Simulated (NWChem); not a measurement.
System: InH₂SCl₃; SMILES of its parts S.[Cl][In]([Cl])[Cl]

Excerpt of the output:

```
             Northwest Computational Chemistry Package (NWChem) 7.3.0
             --------------------------------------------------------

 C1  symmetry detected

                             Geometry "geometry" -> ""
                             -------------------------

 Output coordinates in angstroms (scale by  1.889725989 to convert to a.u.)

  No.       Tag          Charge          X              Y              Z
 ---- ---------------- ---------- -------------- -------------- --------------
    1 In                  49.0000     0.04146493    -0.21676442     0.20675342
    2 Cl                  17.0000    -1.51806771    -1.82631950    -0.31594043
    3 Cl                  17.0000    -0.56169965     1.39933315     1.76330716
    4 Cl                  17.0000     2.29059984    -0.65353955    -0.03611757
    5 S                   16.0000    -0.29658257     1.53524359    -1.96351320
    6 H                    1.0000    -1.38082082     2.02851643    -1.36264411
    7 H                    1.0000     0.51020836     2.39798296    -1.34329828

 Effective nuclear repulsion energy (a.u.)     991.4689348277

                                Z-matrix (autoz)
                                --------

 Units are Angstrom for bonds and degrees for angles

      Type          Name      I     J     K     L     M      Value
      ----------- --------  ----- ----- ----- ----- ----- ----------
    1 Stretch                  1     2                       2.30131
    2 Stretch                  1     3                       2.32345
    3 Stretch                  1     4                       2.30399
    4 Stretch                  1     5                       2.80960
    5 Stretch                  5     6                       1.33414
    6 Stretch                  5     7                       1.33413
    7 Bend                     1     5     6                88.87945
    8 Bend                     1     5     7                88.36057
    9 Bend                     2     1     3               117.56262
   10 Bend                     2     1     4               120.33177
   11 Bend                     2     1     5               100.32054
   12 Bend                     3     1     4               117.12264
   13 Bend                     3     1     5                93.01032
   14 Bend                     4     1     5                98.87283
   15 Bend                     6     5     7                92.46394
   16 Torsion                  2     1     5     6          79.07960
   17 Torsion                  2     1     5     7         171.57713
   18 Torsion                  3     1     5     6         -39.64196
   19 Torsion                  3     1     5     7          52.85557
   20 Torsion                  4     1     5     6        -157.69349
   21 Torsion                  4     1     5     7         -65.19596

                           NWChem Geometry Optimization
                           ----------------------------

 maximum gradient threshold         (gmax) =   0.000450
 rms gradient threshold             (grms) =   0.000300
 maximum cartesian step threshold   (xmax) =   0.001800
 rms cartesian step threshold       (xrms) =   0.001200
 fixed trust radius                (trust) =   0.300000
 source of zmatrix                         =   autoz

          -------------------
          Energy Minimization
          -------------------

 Using diagonal initial Hessian
 Scaling for Hessian diagonals: bonds = 1.00  angles = 0.25  torsions = 0.10

          --------
          Step   0

                                 NWChem DFT Module
                                 -----------------

 Summary of "ao basis" -> "ao basis" (spherical)
 ------------------------------------------------------------------------------
       Tag                 Description            Shells   Functions and Types
 ---------------- ------------------------------  ------  ---------------------
 In                         def2-svp                10       26   4s4p2d
 Cl                         def2-svp                 8       18   4s3p1d
 S                          def2-svp                 8       18   4s3p1d
 H                          def2-svp                 3        5   2s1p

[...]

      ----------------------
      Optimization converged
      ----------------------

  Step       Energy      Delta E   Gmax     Grms     Xrms     Xmax
  ---- ---------------- -------- -------- -------- -------- --------
@   21   -1969.14304477 -3.9D-08  0.00002  0.00001  0.00035  0.00078
                                     ok       ok       ok       ok

                                Z-matrix (autoz)
                                --------

 Units are Angstrom for bonds and degrees for angles

      Type          Name      I     J     K     L     M      Value     Gradient
      ----------- --------  ----- ----- ----- ----- ----- ---------- ----------
    1 Stretch                  1     2                       2.33533    0.00000
    2 Stretch                  1     3                       2.35209   -0.00002
    3 Stretch                  1     4                       2.35196    0.00001
    4 Stretch                  1     5                       2.75582   -0.00001
    5 Stretch                  5     6                       1.35450   -0.00000
    6 Stretch                  5     7                       1.35450    0.00000
    7 Bend                     1     5     6                88.97835    0.00000
    8 Bend                     1     5     7                89.01002   -0.00001
    9 Bend                     2     1     3               119.22923   -0.00000
   10 Bend                     2     1     4               119.28402    0.00001
   11 Bend                     2     1     5               104.99639    0.00000
   12 Bend                     3     1     4               116.42955   -0.00000
   13 Bend                     3     1     5                93.59825   -0.00001
   14 Bend                     4     1     5                93.66272    0.00000
   15 Bend                     6     5     7                93.47049    0.00000
   16 Torsion                  2     1     5     6         133.10190   -0.00001
   17 Torsion                  2     1     5     7        -133.40884   -0.00000
   18 Torsion                  3     1     5     6          11.54359    0.00000
   19 Torsion                  3     1     5     7         105.03285    0.00000
   20 Torsion                  4     1     5     6        -105.25879    0.00000
   21 Torsion                  4     1     5     7         -11.76953    0.00000

                         Geometry "geometry" -> "geometry"
                         ---------------------------------

 Output coordinates in angstroms (scale by  1.889725989 to convert to a.u.)

  No.       Tag          Charge          X              Y              Z
 ---- ---------------- ---------- -------------- -------------- --------------
    1 In                  49.0000    -0.12181959    -0.20502108     0.21222219
    2 Cl                  17.0000    -1.34736898    -2.11480767    -0.33959736
    3 Cl                  17.0000    -0.94889591     1.25358646     1.86169267
    4 Cl                  17.0000     2.20637953    -0.19596428    -0.12116221
    5 S                   16.0000    -0.60077614     1.56799256    -1.84242006
    6 H                    1.0000    -0.83051747     2.53489870    -0.92209943
    7 H                    1.0000     0.72810093     1.82376798    -1.90008879

 Effective nuclear repulsion energy (a.u.)     984.4358796153

                Final and change from initial internal coordinates
                --------------------------------------------------

                                Z-matrix (autoz)
                                --------

 Units are Angstrom for bonds and degrees for angles

      Type          Name      I     J     K     L     M      Value       Change
      ----------- --------  ----- ----- ----- ----- ----- ---------- ----------
    1 Stretch                  1     2                       2.33533    0.03402
    2 Stretch                  1     3                       2.35209    0.02864
    3 Stretch                  1     4                       2.35196    0.04798
    4 Stretch                  1     5                       2.75582   -0.05378
    5 Stretch                  5     6                       1.35450    0.02036
    6 Stretch                  5     7                       1.35450    0.02037
    7 Bend                     1     5     6                88.97835    0.09890
    8 Bend                     1     5     7                89.01002    0.64945
    9 Bend                     2     1     3               119.22923    1.66661
   10 Bend                     2     1     4               119.28402   -1.04775
   11 Bend                     2     1     5               104.99639    4.67586
   12 Bend                     3     1     4               116.42955   -0.69308
   13 Bend                     3     1     5                93.59825    0.58793
   14 Bend                     4     1     5                93.66272   -5.21012
   15 Bend                     6     5     7                93.47049    1.00655
   16 Torsion                  2     1     5     6         133.10190   54.02230
   17 Torsion                  2     1     5     7        -133.40884   55.01403
   18 Torsion                  3     1     5     6          11.54359   51.18555
   19 Torsion                  3     1     5     7         105.03285   52.17728
   20 Torsion                  4     1     5     6        -105.25879   52.43471
   21 Torsion                  4     1     5     7         -11.76953   53.42643

[...]
```

Level: PBE0/def2-SVP with def2 effective core potentials on In. Not confirmed as a minimum by frequencies. def2 effective core potentials on In; no spin-orbit coupling.

### Question
Which NWChem input produces such a log?

### Answer
One answer among several that fit: the input that was run:
```
start job
memory heap 200 mb stack 900 mb global 1100 mb
geometry units angstroms
  In     0.205882     0.146792    -0.010802
  Cl     1.554821    -0.878380    -1.568173
  Cl     0.530831    -0.405123     2.222634
  Cl    -0.734630     2.201798    -0.458858
  S     -2.102316    -1.441271    -0.220905
  H     -1.503255    -2.365446     0.532063
  H     -2.590249    -0.805673     0.845788
end
basis spherical
  * library def2-svp
end
ecp
  In library def2-ecp
end
dft
  xc pbe0
  iterations 150
end
driver
  maxiter 120
end
task dft optimize
```
